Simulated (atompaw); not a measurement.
## americium: variants of one PAW (atompaw) potential

Base potential:

Am (Z = 95), PAW, made with atompaw 4.2.0.5 (PBE, scalar-relativistic). Core [Xe] 4f14 5d10, reference 5f6 6s2 6p6 6d1 7s2 7p0. Waves: 6s (bound): rc 1.90 bohr; 7s (bound): rc 1.85 bohr; 6p (bound): rc 2.30 bohr; 7p (bound, empty): rc 2.75 bohr; 6d (bound): rc 2.75 bohr; 6d channel at 5.05 Ry: rc 2.75 bohr; 5f (bound): rc 2.75 bohr; 5f channel at 0.75 Ry: rc 1.50 bohr. Local part: troulliermartins scheme with l = 4 at -0.5 Ry, radius 1.95 bohr. Core correction: smooth core density matched at 1.75 bohr. Augmentation charge: sinc compensation charge, radius 2.45 bohr; PAW radius 2.75 bohr; waves and projectors: modrrkj vanderbiltortho.

All-electron outer shells of the reference configuration (PBE, scalar-relativistic, ld1.x):

| shell | level (eV) | outermost node (bohr) | outermost maximum (bohr) |
| --- | --- | --- | --- |
| 5p | -237.46 | 0.39 | 0.67 |
| 5d | -115.66 | 0.41 | 0.75 |
| 6s | -54.03 | 0.73 | 1.26 |
| 6p | -25.33 | 0.83 | 1.50 |
| 5f | -5.99 | 0.41 | 0.95 |
| 7s | -4.45 | 1.64 | 3.31 |
| 6d | -2.10 | 1.00 | 2.27 |
| 7p | -1.12 | 2.09 | 4.81 |

Cutoffs, loose and tight: the cutoffs (Ry, on a coarse ladder) from which the occupation-weighted sum of valence levels, in a spherical-Bessel basis at the reference potential, stays within 10 and 1 mRy of its value at 400 Ry. They see the waves, projectors and local potential, not the compensation charge or the core. A dash means not determined.

A true bound ghost makes a file unfit for plane-wave use even where its test errors are small: the radial tests pick states by their node count and pass the ghost by.

```csv
change,outcome,"cutoff, loose","cutoff, tight",bound ghosts
base,generated,15 Ry,30 Ry,s
"local potential troulliermartins scheme with l = 4 at -0.5 Ry, radius 1.14 bohr",failed: atompaw: The overlap operator has at least one negative eigenvalue!,–,–,–
"local potential troulliermartins scheme with l = 4 at -0.5 Ry, radius 1.38 bohr",failed: atompaw: The overlap operator has at least one negative eigenvalue!,–,–,–
"local potential troulliermartins scheme with l = 4 at -0.5 Ry, radius 1.60 bohr",failed: atompaw: The overlap operator has at least one negative eigenvalue!,–,–,–
"local potential troulliermartins scheme with l = 4 at -0.5 Ry, radius 1.70 bohr",failed: atompaw: The overlap operator has at least one negative eigenvalue!,–,–,–
"local potential troulliermartins scheme with l = 4 at -0.5 Ry, radius 1.92 bohr",generated,15 Ry,30 Ry,s
"local potential troulliermartins scheme with l = 4 at -0.5 Ry, radius 2.14 bohr",generated,15 Ry,30 Ry,none
"local potential troulliermartins scheme with l = 4 at -0.5 Ry, radius 2.26 bohr",generated,15 Ry,30 Ry,none
"local potential troulliermartins scheme with l = 4 at -0.5 Ry, radius 2.50 bohr",generated,18 Ry,30 Ry,none
"local potential troulliermartins scheme with l = 4 at -0.5 Ry, radius 2.66 bohr",generated,18 Ry,30 Ry,none
```

Reading the sweep of the r_vloc (base included, trends over the rows without a ghost): The loose cutoff stays near 18 Ry. Bound ghosts are found at 1.92, 1.95 bohr. The generation fails at 1.14, 1.38, 1.6, 1.7 bohr.

Cost: 10 timed runs behind this (4 unconverged or failed) lasted 15 to 17 s of wall time each (median 16 s), on one thread (processor not recorded).
